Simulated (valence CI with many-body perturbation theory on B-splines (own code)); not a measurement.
The numbers below are computed, except where a source is named.
**Mc LXXV: what the settings do**

Method: relativistic CI+MBPT: five valence electrons over a frozen Dirac-Fock core [Kr], a basis of 6 s, 6 p, 5 d, 5 f, 1 g functions for each j, with the one-electron correlation potential Σ1, the two-electron term Σ2, the three-electron term Σ3, Breit, model QED; selected CI, second order for the rest, scaled by the run's own slope (own B-spline code, finite nucleus).

The last digits are not significant, and no measured levels were compared; by estimate large intervals hold to a few tenths of a per cent, small ones and those within an open d or f shell to about a per cent. The list stops below the first excitations out of the core. Only levels of the ground parity were solved; by the run's estimate the other parity begins above the list, which can be wrong where configurations are misplaced. The start configuration was taken from a lighter ion of the sequence.

The reference run has the lowest level (4d3/2^4 4d5/2) J=5/2 and an ionisation energy of 5747.22 eV. Its largest variational space holds 9998 state functions.

Levels are named by their leading jj configuration (3d3/2^4 stands for four electrons in 3d with j = 3/2), which in mixed levels can hold well under half, so a name can repeat and another be missing. Letters in brackets count levels of one name in rising energy.

Changed runs:
A. scale of Σ2 1 → 0.8; hole-hole ladder in Σ2 on → off
B. three-electron term on → off
C. size limit of the variational space 10000 → 1500; second order for the rest on → off; orbitals per symmetry with explicit Σ2 and valence Breit (the others get mean screening factors) 5 → 2
D. highest l in the core sums 6 → 2 (bad on purpose)

Excitation energies of the reference run in cm⁻¹, and shifts in cm⁻¹:

| Level | Reference | A | B | C | D |
| --- | --- | --- | --- | --- | --- |
| (4d3/2^3 4d5/2^2) J=5/2 [a] | 1364290 | -2995 | -839 | +469 | +4160 |
| (4d3/2^3 4d5/2^2) J=7/2 [a] | 1427850 | -2515 | +93 | +440 | +5841 |
| (4d3/2^3 4d5/2^2) J=11/2 | 1439150 | -3849 | +166 | -7.1 | +10611 |
| (4d3/2^3 4d5/2^2) J=3/2 [a] | 1440320 | -822 | +474 | +68 | +1493 |
| (4d3/2^3 4d5/2^2) J=9/2 | 1471850 | -2641 | +437 | +594 | +8272 |
| (4d3/2^3 4d5/2^2) J=5/2 [b] | 1496640 | -654 | +814 | +1035 | +3584 |
| (4d3/2^3 4d5/2^2) J=7/2 [b] | 1518380 | -1034 | +1405 | +615 | +5813 |
| (4d3/2^3 4d5/2^2) J=1/2 | 1529610 | +316 | +1293 | -703 | +1742 |
| (4d3/2^3 4d5/2^2) J=3/2 [b] | 1635240 | +4038 | +2495 | +465 | -3880 |
| Ionisation energy (eV) | 5747.22 | -1.12 | +0.17 | -0.15 | -1.63 |

Cost: 5 timed runs behind this took 42 to 77 s of wall time each (median 74 s), on one thread of Arm Neoverse N1. The hosts were shared, so the times are rough.
